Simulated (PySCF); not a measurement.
Compound: C₇H₈F₂ (charge +1 and doublet state).
Z-matrix (Å and degrees, GFN2-xTB geometry), rows numbered from 1:
```
C 
C   1  1.5121
C   2  1.4564  1  117.45
C   3  1.3867  2  127.60  1  -169.75
C   4  1.4141  3  111.15  2  -173.67
C   5  1.3719  4  108.39  3    -0.57
F   6  1.2943  5  127.44  4   177.86
C   6  1.5128  5  110.34  4    -4.42
F   8  1.3570  3  113.71  2    48.54
H   1  1.0863  2  109.99  3   179.93
H   1  1.0899  2  111.28  3    59.48
H   1  1.0908  2  111.81  3   -60.23
H   2  1.1058  1  108.86  3   122.72
H   2  1.1022  1  111.26  3  -125.98
H   4  1.0771  3  125.09  2     5.86
H   5  1.0764  4  125.68  3   179.08
H   8  1.1051  3  110.58  2   -71.82
```

The hyperfine couplings belong to this conformer and change with its torsions.

As a line formula: `CC[C+]1[CH]C=C(F)[C@@H]1F` [radical] (charge +1).

Method: UKS B3LYP, pcH-1 on C F H, non-relativistic, mean-field spin-orbit, GIAO in PySCF 2.14.0. The structure is a single GFN2-xTB conformer in the gas phase; no vibrational or solvent corrections. A GFN2-xTB geometry isn't a minimum of the functional, and hyperfine couplings can be far from their values at a DFT geometry, by a factor of two or more for some ions and for spin on atoms past the first row. The SCF solution wasn't tested for stability.

The largest Mulliken spin populations are on C3 (+0.38), C6 (+0.33), C4 (+0.13) and C5 (+0.08).

(1) Test a(H) = Q·ρ(C) for the protons on planar carbons with a spin population beyond ±0.08.

Answers

(1) 
| H | C | ρ(C) | a(H) (G) | a/ρ (G) |
| --- | --- | --- | --- | --- |
| H15 | C4 | +0.133 | -4.15 | -31.3 |
| H16 | C5 | +0.080 | -3.04 | -37.9 |

A least-squares line through the origin gives Q = -33.1 G with Mulliken populations. In McConnell's picture π spin on carbon polarises the C–H bond and leaves opposite spin at the proton, which makes Q negative, as found here.

Couplings in gauss use g_iso = 2.0033.

The SMILES draws the unpaired electron on C4; the largest computed Mulliken spin population is on C3 (0.38 against 0.13).

Cost: the PySCF run behind this (17 atoms in its input) took 1.9 min of wall time on one thread of Arm Neoverse V1, with a peak memory of 1.1 GiB. The host was shared, so the time is rough.
